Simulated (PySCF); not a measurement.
Isomers of C4H12NPSi, mass 133.048 u with the commonest isotopes. Theory: CAM-B3LYP/def2-SVPD in PySCF (dipole) on a GFN2-xTB geometry, gas phase. One conformer each, none proved a minimum here; rigid rotors.

Question: Order these by rotational constant C, largest first.
A. `[CH3:1][CH:2]([CH3:3])/[CH:4]=[N:5]/[SiH2:6][PH2:7]` with C1–C2–C4–N5 -105°, C4–N5–Si6–P7 -108°, N5–Si6–P7–H 93° and -174°
B. `[CH3:1][CH2:2][CH2:3]/[CH:4]=[N:5]/[SiH2:6][PH2:7]` with C1–C2–C3–C4 66°, C2–C3–C4–N5 -111°, C4–N5–Si6–P7 -97°, N5–Si6–P7–H -61° and -154°
C. `[CH2:1]=[CH:2][CH2:3][N:4]([CH3:5])[SiH2:6][PH2:7]` with C1–C2–C3–N4 -121°, C2–C3–N4–C5 -80°, C3–N4–Si6–P7 31°, N4–Si6–P7–H -96° and 171°
D. `[CH3:1][N:2]([SiH2:3][PH2:4])[CH:5]1[CH2:6][CH2:7]1` with C1–N2–Si3–P4 23°, N2–Si3–P4–H 173° and -95°, C1–N2–C5–C6 63°

Answer: C (926.3 MHz), D (781.4 MHz), B (707.5 MHz), A (611.0 MHz).

Question: Order these by rotational constant A, largest first.
A. `[CH2:1]=[CH:2][CH2:3][N:4]([CH3:5])[SiH2:6][PH2:7]` with C1–C2–C3–N4 -121°, C2–C3–N4–C5 -80°, C3–N4–Si6–P7 31°, N4–Si6–P7–H -96° and 171°
B. `[CH3:1][CH:2]([CH3:3])/[CH:4]=[N:5]/[SiH2:6][PH2:7]` with C1–C2–C4–N5 -105°, C4–N5–Si6–P7 -108°, N5–Si6–P7–H 93° and -174°
C. `[CH3:1][N:2]([SiH2:3][PH2:4])[CH:5]1[CH2:6][CH2:7]1` with C1–N2–Si3–P4 23°, N2–Si3–P4–H 173° and -95°, C1–N2–C5–C6 63°
D. `[CH3:1][CH2:2][CH2:3]/[CH:4]=[N:5]/[SiH2:6][PH2:7]` with C1–C2–C3–C4 66°, C2–C3–C4–N5 -111°, C4–N5–Si6–P7 -97°, N5–Si6–P7–H -61° and -154°

Answer: C (4510 MHz), B (3663 MHz), D (2655 MHz), A (1900 MHz).

Question: Order these by dipole moment, smallest first.
A. `[CH3:1][CH:2]([CH3:3])/[CH:4]=[N:5]/[SiH2:6][PH2:7]` with C1–C2–C4–N5 -105°, C4–N5–Si6–P7 -108°, N5–Si6–P7–H 93° and -174°
B. `[CH3:1][CH2:2][CH2:3]/[CH:4]=[N:5]/[SiH2:6][PH2:7]` with C1–C2–C3–C4 66°, C2–C3–C4–N5 -111°, C4–N5–Si6–P7 -97°, N5–Si6–P7–H -61° and -154°
C. `[CH3:1][N:2]([SiH2:3][PH2:4])[CH:5]1[CH2:6][CH2:7]1` with C1–N2–Si3–P4 23°, N2–Si3–P4–H 173° and -95°, C1–N2–C5–C6 63°
D. `[CH2:1]=[CH:2][CH2:3][N:4]([CH3:5])[SiH2:6][PH2:7]` with C1–C2–C3–N4 -121°, C2–C3–N4–C5 -80°, C3–N4–Si6–P7 31°, N4–Si6–P7–H -96° and 171°

Answer: C (1.06 D), D (1.22 D), B (1.66 D), A (2.20 D).

```tsv
SMILES	point group	Ia (u·Å²)	Ib (u·Å²)	Ic (u·Å²)	κ	μa (D)	μb (D)	μc (D)
CC(C)/C=N/[SiH2]P	C1	137.95	721.48	827.10	-0.94	1.66	0.31	1.42
CCC/C=N/[SiH2]P	C1	190.33	557.95	714.29	-0.80	1.45	0.56	0.56
CN([SiH2]P)C1CC1	C1	112.06	582.77	646.77	-0.95	0.91	0.03	0.53
C=CCN(C)[SiH2]P	C1	265.96	354.64	545.61	0.02	1.08	0.26	0.51
```

Cost: 4 timed runs behind this (TDDFT CAM-B3LYP/def2-SVPD; inputs of 19 atoms) took 60 s to 1.9 min of wall time each, on one thread of Arm Neoverse N1 or Arm Neoverse V1. The hosts were shared with other jobs.
